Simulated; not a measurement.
The gradient vanishes at this geometry of neopentasilane (point group C3v).

```xyz
17

Si    -0.3918    -0.8822    -2.1428
Si    -0.0009    -0.0062     0.0023
Si    -0.0242     2.3531    -0.0933
Si    -1.6812    -0.7401     1.4717
Si     2.0969    -0.7390     0.7664
H     -1.7221    -0.4277    -2.6583
H     -0.3801    -2.3792    -2.1092
H      0.6685    -0.4194    -3.0934
H     -1.0991     2.9059     0.7906
H     -0.2791     2.8230    -1.4920
H      1.2888     2.9135     0.3583
H     -1.6899    -2.2348     1.5598
H     -1.4534    -0.1834     2.8429
H     -3.0241    -0.2835     0.9920
H      2.1384    -2.2342     0.8353
H      3.1766    -0.2752    -0.1617
H      2.3773    -0.1911     2.1313
```
Charge 0, spin multiplicity 1.

Q: Is this stationary point a minimum or a saddle point for PBE/def2-TZVP, restricted? Give the evidence from the Hessian.

A: First-order saddle, 78i cm⁻¹. Harmonic wavenumbers (cm⁻¹): 78i, 75, 76, 82, 85, 88 (the lowest ones). The lowest imaginary mode moves mainly H10, H9, H11. Stepping along it and relaxing lowers the energy by 0.70 kcal/mol: the bonds are kept (that point against this one: another conformation, H–Si–Si–Si torsions 59° against 0/60°), and the point group is then Td (minimum).
